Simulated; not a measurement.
The numbers below are computed, except where a source is named.
Question: These are the eigenvalues of the occupied orbitals of an atom or ion with whole-number occupations (eV). Level of theory: non-relativistic Kohn-Sham, TPSS, spin-polarised, spherical densities, point nucleus; meta-GGA in the generalised Kohn-Sham scheme (a radial shooting solver on a logarithmic mesh with Libxc functionals).

orbital  eigenvalue
1s up     -112304.8
1s down   -112304.7
2s up     -19780.94
2s down   -19780.83
2p up     -19171.98
2p down   -19171.83
3s up     -5158.360
3s down   -5157.041
3p up     -4857.823
3p down   -4856.582
3d up     -4298.229
3d down   -4297.287
4s up     -1422.788
4s down   -1422.371
4p up     -1281.274
4p down   -1280.761
4d up     -1017.461
4d down   -1016.740
4f up     -650.6441
4f down   -649.4437
5s up     -400.4963
5s down   -396.1250
5p up     -343.6431
5p down   -338.9894
5d up     -243.0052
5d down   -237.7385
6s up     -138.7700
6s down   -131.7954
5f up     -123.2351
6p up     -119.7219

Which element is it, and in what charge state? The configuration may be excited. Open shells, if any, are filled with parallel spins first.

Answer: Z = 97, berkelium, charge +8: Bk8+ in [Hg] 5f6 6p3. The list shows which subshells hold electrons but not how many an open one holds; the 1s level, -4127.1 hartree, gives Z - s = 90.9 by -(Z - s)^2/2, which with screening narrows Z to a few neighbours, and the depths of the outer levels then fix element, charge and occupations together.

Run time: the run behind this needed 0.36 s (wall time) on one thread (processor not recorded).
